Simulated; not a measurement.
All-electron atom: Am III in [Rn] 5f7. Method: Dirac Kohn-Sham, PBE, spin-unpolarised, spherical densities, finite nucleus; open shells are shared between the two j in proportion to 2j + 1; Fermi nuclear charge, rms radius 5.9048 fm; computed with a radial shooting solver on a logarithmic mesh with Libxc functionals.

Normalised radial functions P(r) = r R(r) (large component), r in bohr:

| r | 5d3/2 |
|---|---|
| 0.002302 | 0.0005 |
| 0.003603 | 0.0015 |
| 0.005594 | 0.0041 |
| 0.008686 | 0.0116 |
| 0.01359 | 0.0325 |
| 0.02111 | 0.0850 |
| 0.03278 | 0.1994 |
| 0.0513 | 0.3887 |
| 0.07965 | 0.5180 |
| 0.1237 | 0.2525 |
| 0.1936 | -0.4825 |
| 0.3006 | -0.6334 |
| 0.4667 | 0.4893 |
| 0.7305 | 1.3026 |
| 1.134 | 0.7620 |
| 1.761 | 0.1601 |
| 2.756 | 0.0096 |
| 4.28 | 0.0001 |

5d3/2: eigenvalue -130.16 eV, 2 radial nodes at r = 0.146, 0.398 bohr, <r> = 0.809 bohr, 90 % of the charge inside 1.18 bohr.

Cost: the run behind this took 0.15 s of wall time on one thread (processor not recorded).
